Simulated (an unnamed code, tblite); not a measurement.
Removing an electron: Ga(TeMe2)F3 (C₂H₆F₃GaTe). Charge 0, multiplicity 1. Geometry: PBE-D4/def2-SVP. The unnamed code, gas phase; energy differences of separate SCF runs; the oxidised species was run as a doublet alone.

```xyz
13

Ga    1.454    1.065    0.899
Te    0.638   -0.487   -1.182
C    -1.154    0.730   -1.329
C    -0.202   -1.819    0.313
H    -1.397    1.027   -0.292
H    -1.957    0.139   -1.804
H    -0.903    1.614   -1.942
H    -0.633   -1.162    1.090
H    -0.954   -2.475   -0.159
H     0.637   -2.409    0.728
F     1.977    2.626    0.244
F     2.652    0.058    1.737
F    -0.159    1.092    1.697
```

In the def2 sets Te takes a core potential; there is no spin–orbit coupling. The xTB rows come from tblite.

| level | −HOMO (eV) | vertical IE (eV) | −LUMO (eV) | HOMO–LUMO gap (eV) |
| --- | --- | --- | --- | --- |
| GFN1-xTB | 12.09 | 14.96 | 7.94 | 4.15 |
| GFN2-xTB | 11.84 | 14.57 | 7.61 | 4.23 |
| PBE0-D4/def2-TZVP | 8.15 | 10.05 | 1.74 | 6.42 |

Estimate the rows for PBE-D4/def2-TZVP, BHLYP-D4/def2-TZVP.


```json
{"level": "PBE-D4/def2-TZVP", "−HOMO (eV)": "6.96", "vertical IE (eV)": "9.68", "−LUMO (eV)": "2.54", "HOMO–LUMO gap (eV)": "4.41"}
{"level": "BHLYP-D4/def2-TZVP", "−HOMO (eV)": "9.18", "vertical IE (eV)": "10.23", "−LUMO (eV)": "0.89", "HOMO–LUMO gap (eV)": "8.30"}
```

 Raw xTB energy differences between charge states are shifted by several eV; the methods need an empirical correction for them.

Wall-clock times with 13 atoms in the input: PBE-D4/def2-TZVP single point in the unnamed code (2 runs), 4 to 8 s each on 4 threads; PBE0-D4/def2-TZVP single point in the unnamed code (2 runs), 8.5 to 23 s each on 4 threads; BHLYP-D4/def2-TZVP single point in the unnamed code (2 runs), 13 to 25 s each on 4 threads. They ran on Arm Neoverse V1. The hosts were shared with other jobs. The unnamed code was a development build.
